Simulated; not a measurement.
Computed with an electronic-structure code on PBE0-D4/def2-TZVP structures; ΔE is electronic, products minus reactants. CBS: MP2 limit from def2 TZ/QZ plus the TZ coupled-cluster correction, frozen cores. DFT in def2-TZVPP. B3LYP here is the variant with VWN-RPA as its local correlation; programs differ in this. HSE06 is defined as in plane-wave codes. For Br, Ga outer-core shells are correlated without core-valence functions, which leaves a few kJ/mol of doubt a bond. Scalar relativity is left out up to krypton.

Consider the redistribution: `[Br][GaH][Br]` + `ClC1BC1` → `[Cl][GaH][Br]` + `BrC1BC1`.

`[Br][GaH][Br]`:

Z-matrix (Å, degrees):
```
Ga
Br 1 2.274
Br 1 2.274 2 116.0
H 1 1.549 2 122.0 3 180.0
```

`ClC1BC1`:

Z-matrix (Å, degrees):
```
C
B 1 1.527
C 1 1.531 2 59.7
Cl 1 1.763 2 116.6 3 109.2
H 1 1.083 2 124.5 3 -102.9
H 2 1.182 1 147.9 3 -166.7
H 3 1.088 1 119.6 2 107.5
H 3 1.086 1 114.1 2 -114.9
```

`[Cl][GaH][Br]`:

Z-matrix (Å, degrees):
```
Ga
Cl 1 2.130
Br 1 2.272 2 115.6
H 1 1.547 2 121.7 3 -180.0
```

`BrC1BC1`:

Z-matrix (Å, degrees):
```
C
B 1 1.523
C 1 1.528 2 59.9
Br 1 1.926 2 111.2 3 109.0
H 1 1.081 2 129.1 3 -105.5
H 2 1.182 1 147.6 3 -171.0
H 3 1.086 1 120.7 2 111.6
H 3 1.089 1 112.9 2 -111.0
```

Problem. Is it downhill or uphill in electronic energy at CCSD(T)/CBS, and by how much? (Estimate.)

Solution. The program gave: Nearly level: ΔE = -0.6 kcal/mol.

Problem. What do these levels give: HSE06-D4, CAM-B3LYP-D4, BLYP, B3LYP, r2SCANh, HSE06, BHLYP, LC-ωPBE, MP2/def2-SVP, HF/def2-TZVPP, MP2/def2-TZVPP, CCSD/def2-TZVPP? (An estimate is asked.)

Solution. The calculation gave: HSE06-D4 0.1, CAM-B3LYP-D4 -0.1, BLYP -0.3, B3LYP -0.1, r2SCANh -0.3, HSE06 0.1, BHLYP 0.1, LC-ωPBE 0.1, MP2/def2-SVP -0.7, HF/def2-TZVPP 0.3, MP2/def2-TZVPP -1.4, CCSD/def2-TZVPP -0.9 kcal/mol.

Problem. What do rigid-rotor, harmonic-oscillator terms from PBE0-D4/def2-TZVP frequencies (298.15 K, 1 bar) make of the CCSD(T)/CBS value? (Estimate.)

Solution. The calculation gave: ΔZPE = 0.0 kcal/mol, ΔH = -0.7 kcal/mol, ΔS = 7 J/(mol·K), ΔG = -1.2 kcal/mol.

Largest T1 diagnostic among the species: 0.011.

Leaving LDA and LC-ωPBE aside and taking each functional with its dispersion term where it has one, the values, not all of them listed here, spread over 1.3 kcal/mol, from B97M-V to PBE0-D4. In def2-TZVPP, CCSD(T) changes the Hartree–Fock value by −1.4 kcal/mol (the triples alone add −0.2 kcal/mol) and MP2 changes it by −1.8 kcal/mol.

Wall-clock times of runs on species here (4 to 8 atoms): LC-wPBE/def2-TZVPP single point (2 runs), 1.4 to 3.1 s each; CCSD(T)/def2-SVP single point (4 runs), 1.4 to 5.5 s each; B3LYP-D4/def2-TZVPP single point (4 runs), 2.4 to 5.5 s each; HSE06-D4/def2-TZVPP single point, 4.3 s; PBE0-D4/def2-TZVP relaxation (4 runs), 13 to 47 s each; PBE0-D4/def2-TZVP vibrational analysis (4 runs), 33 s to 2.2 min each. They ran on 2 threads of Arm Neoverse V2 or Intel Xeon 6975P-C (where recorded). Some hosts were shared with other jobs. The program was a development build.
